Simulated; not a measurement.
Cs4+, configuration [Kr] 4d9 5s2 5p3 4f1 (not the ground configuration).

Calculated with a radial shooting solver on a logarithmic mesh with Libxc functionals: scalar-relativistic Kohn-Sham, PBE, spin-unpolarised, spherical densities, finite nucleus; Fermi nuclear charge, rms radius 4.8041 fm.

Energy parts (eV):
| part | energy |
|---|---|
| total | -211691.07 |
| kinetic | 223036.21 |
| electron-nucleus | -509842.40 |
| Hartree | 80291.81 |
| exchange-correlation | -5176.69 |

Orbitals (lengths in bohr, moments of r in powers of bohr):
orbital,occ.,eigenvalue (eV),<r^2>,<r^4>,<r>
1s,2,-35849.51,0.0009251,2.246e-06,0.02611
2s,2,-5667.409,0.01483,0.0003776,0.1121
2p,6,-5089.660,0.01177,0.0002742,0.09820
3s,2,-1217.466,0.1021,0.01580,0.2989
3p,6,-1031.502,0.1021,0.01654,0.2968
3d,10,-758.7186,0.08821,0.01410,0.2733
4s,2,-267.9932,0.5404,0.4259,0.6922
4p,6,-208.2583,0.6146,0.5670,0.7353
4d,9,-121.0949,0.7890,1.020,0.8245
5s,2,-67.2482,2.940,12.36,1.622
5p,3,-51.8790,3.764,20.56,1.833
4f,1,-33.0567,2.117,10.15,1.291
5d,0,-31.6245,6.385,60.74,2.379
6s,0,-27.0038,12.39,209.4,3.341
6p,0,-22.1526,15.85,344.1,3.774

The highest occupied level is 4f at -33.057 eV. The electron density at the nucleus is 3.065e+05 e/bohr^3 (large components only).

Time and hardware: the run behind this needed 0.14 s (wall time) on one thread (processor not recorded).
